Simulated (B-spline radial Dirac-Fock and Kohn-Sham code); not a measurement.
Scattering functions of Ce⁺

System: the Ce⁺ ion, [Xe] 4f1 5d1 6p1 (an excited configuration).

The computed values come from an atomic code on a B-spline grid: relativistic Hartree-Fock (Dirac-Fock) wave functions, averaged over the configuration. f₀ is the Fourier transform of the spherical electron density, S the Waller-Hartree incoherent function, and s = sin θ/λ. The electron scattering factor follows from the Mott-Bethe formula f_e = 0.023934 Å⁻¹·(Z − f₀)/s².

```csv
s (Å⁻¹),f₀,S,f_e (Å)
0,57.000,0.000,–
0.05,55.701,1.603,22.011
0.1,52.883,4.094,12.248
0.15,49.666,6.647,8.865
0.2,46.322,9.163,6.988
0.25,43.064,11.551,5.720
0.3,40.083,13.788,4.765
0.35,37.443,15.829,4.016
0.4,35.117,17.640,3.423
0.45,33.042,19.233,2.950
0.5,31.155,20.658,2.570
0.6,27.799,23.219,2.008
0.7,24.905,25.591,1.617
0.8,22.468,27.829,1.329
0.9,20.477,29.921,1.109
1,18.878,31.846,0.936
1.1,17.580,33.584,0.800
1.2,16.489,35.127,0.690
1.4,14.633,37.677,0.530
1.6,12.940,39.685,0.421
1.8,11.333,41.352,0.345
2,9.865,42.794,0.288
2.5,7.140,45.721,0.195
3,5.682,47.930,0.139
3.5,4.904,49.630,0.104
4,4.350,50.964,0.080
5,3.349,52.856,0.052
6,2.505,54.031,0.037
```

f₀ starts at the number of electrons, 57, and has fallen to half at s ≈ 0.58 Å⁻¹. The sum of ⟨r²⟩ over the electrons is 78.35 bohr². For an ion f_e diverges as s goes to zero, because of the net charge.
